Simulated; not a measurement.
Coulomb parameter of the 6d shell of neutral meitnerium in the model configuration [Rn] 5f14 6d8 7s1, as a second difference U = [E(n + 0.25) + E(n - 0.25) - 2 E(n)] / (0.25)^2 with all orbitals relaxed. "Bare": the charge of the atom changes with n. "Screened": the 7s shell takes up the change at fixed total charge, which measures U(6d,6d) + U(7s,7s) - 2 U(6d,7s). Method: scalar-relativistic Kohn-Sham, PBE, spin-unpolarised, spherical densities, finite nucleus; Fermi nuclear charge, rms radius 6.02 fm (estimated from 0.836 A^(1/3) + 0.57 fm); computed with a radial shooting solver on a logarithmic mesh with Libxc functionals.

case                      configuration  E - E(n) (eV)
start                 [Rn] 5f14 6d8 7s1          0.000
bare +0.25         [Rn] 5f14 6d8.25 7s1         -1.012
bare -0.25         [Rn] 5f14 6d7.75 7s1          1.526
screened +0.25  [Rn] 5f14 6d8.25 7s0.75          0.648
screened -0.25  [Rn] 5f14 6d7.75 7s1.25         -0.627

U(bare) = 8.220 eV, U(screened by 7s) = 0.340 eV, against the Slater integral F0(6d,6d) = 12.188 eV with frozen orbitals. The step up makes a negative ion, whose loosely bound charge lowers the bare value.

Time and hardware: 5 timed runs behind this took 0.19 s of wall time each, on one thread (processor not recorded).
